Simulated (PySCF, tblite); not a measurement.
Species: C7H4F4OS.
SMILES with atom numbers: `[CH3:1][c:2]1[cH:3][c:4]([C:5]([F:6])([F:7])[F:8])[s:9][c:10]1[C:11](=[O:12])[F:13]` (hydrogens: H14, H15, H16 on C1; H17 on C3)

Structure optimised with GFN2-xTB, isolated species.

(1) List the bond lengths, angles and torsions at this level.

## Answers

(1) 
| bond | length (Å) |
| --- | --- |
| C1–C2 | 1.485 |
| C2–C3 | 1.407 |
| C3–C4 | 1.369 |
| C4–C5 | 1.492 |
| C5–F6, C5–F7, C5–F8 | 1.342 |
| C4–S9 | 1.716 |
| S9–C10 | 1.733 |
| C10–C11 | 1.442 |
| C11=O12 | 1.186 |
| C11–F13 | 1.368 |
| C2–C10 | 1.386 |
| C1–H14, C1–H15, C1–H16 | 1.088 |
| C3–H17 | 1.075 |

Bonds in one row agree within 0.01 Å and their mean is given. A selection of angles:
| angle | degrees |
| --- | --- |
| C1–C2–C3 | 124.5 |
| C1–C2–C10 | 124.3 |
| C3–C2–C10 | 111.1 |
| C2–C3–C4 | 112.8 |
| C3–C4–C5 | 126.2 |
| C3–C4–S9 | 113.3 |
| C5–C4–S9 | 120.5 |
| C4–C5–F6 | 112.6 |
| C4–C5–F7 | 111.7 |
| F6–C5–F7 | 106.7 |
| F6–C5–F8 | 106.2 |
| C4–S9–C10 | 89.9 |
| S9–C10–C11 | 121.3 |
| C2–C10–S9 | 112.9 |
| C2–C10–C11 | 125.8 |
| C10–C11–O12 | 129.1 |
| C10–C11–F13 | 111.5 |
| O12–C11–F13 | 119.4 |

Dihedral angles: C3–C4–C5–F6 -120° (anticlinal); S9–C10–C11–O12 180° (antiperiplanar).

The 5-membered ring C2–C3–C4–S9–C10 has internal angles of 89.9° to 113.3°; it is planar, 0.00 Å rms from its mean plane, widest ring torsion 0°. The C–F distances run from 1.339 Å (C5–F7, drawn single) to 1.368 Å (C11–F13, drawn single), a spread of 0.029 Å. Of the pairs four or more bonds apart, C1···O12 is among the closest relative to their van der Waals radii: 2.96 Å, 92 % of the sum of Bondi's values. The 6 C–C bonds span 1.369 Å (C3–C4, aromatic) to 1.492 Å (C4–C5, drawn single), a spread of 0.123 Å.

Point group: Cs (every atom within 0.08 Å of its image). Its lowest GFN2-xTB frequency is 9 cm⁻¹, too small to tell a flat minimum from a shallow saddle. The numbers are those of one conformer.

All values are computed, not measured.

Timing: one of the runs behind this, the PBE0/pcSseg-1 NMR shielding run (17 atoms in its input), took 2.7 min of wall time on one thread (processor not recorded).
